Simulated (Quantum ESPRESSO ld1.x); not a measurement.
ld1.x (Quantum ESPRESSO 7.5) input

```
 &input
    zed=101.0,
    iswitch=1,
    rel=2,
    dft='RXC-VWN',
    config='[He] 2s1',
    rel_dist='energy',
    lsmall=.true.,
    prefix='ld1',
    max_out_wfc=37,
    file_charge='ld1.rho',
 /
```

Command: `OMP_NUM_THREADS=1 ld1.x < ld1.in > ld1.out`

Output (excerpt):

```
     Program LD1 v.7.5 starts

     --------------------------- All-electron run ----------------------------

     dirac relativistic calculation

     atomic number is101.00
     dft =RXC-VWN   lsd =0 sic =0 latt =0  beta=0.20 tr2=1.0E-14
     Exchange-correlation= RXC-VWN
                           (   3   2   0   0   0   0   0)
     mesh =2153 r(mesh) =  99.57185 a.u. xmin = -8.00 dx = 0.00800
     1 Ry =  13.60569312 eV, c = 137.03599908

     n l j   nl                  e(Ry)          e(Ha)          e(eV)
     Spin orbit split results
     1 0 0.5 1S 1( 2.00)    -11810.8589     -5905.4295   -160694.9223
     2 0 0.5 2S 1( 1.00)     -3038.4270     -1519.2135    -41339.9050
     Averaged results
     1 0     1S 1( 2.00)    -11810.8589     -5905.4295   -160694.9223
     2 0     2S 1( 1.00)     -3038.4270     -1519.2135    -41339.9050

     final scf error:  3.1E-16 reached in  12 iterations

     Etot =  -27129.929199 Ry,  -13564.964600 Ha, -369121.491136 eV

     Ekin =   40192.787780 Ry,   20096.393890 Ha,  546850.736289 eV
     Encl =  -67715.457533 Ry,  -33857.728767 Ha, -921315.734881 eV
     Eh   =     464.641680 Ry,     232.320840 Ha,    6321.772112 eV
     Exc  =     -71.901126 Ry,     -35.950563 Ha,    -978.264656 eV

     normalization and overlap integrals

     s(1S/1S) =  1.000000  <r> =   0.0118  <r2> =    0.0002  r(max) =   0.0068
     s(2S/2S) =  1.000000  <r> =   0.0469  <r2> =    0.0027  r(max) =   0.0408

     ------------------------ End of All-electron run ------------------------
```

Run on one thread of a shared host, so times are rough (Intel(R) Xeon(R) Processor @ 2.60GHz): 0.53 s of CPU time, 0.57 s wall, 12 iterations on 2153 mesh points.
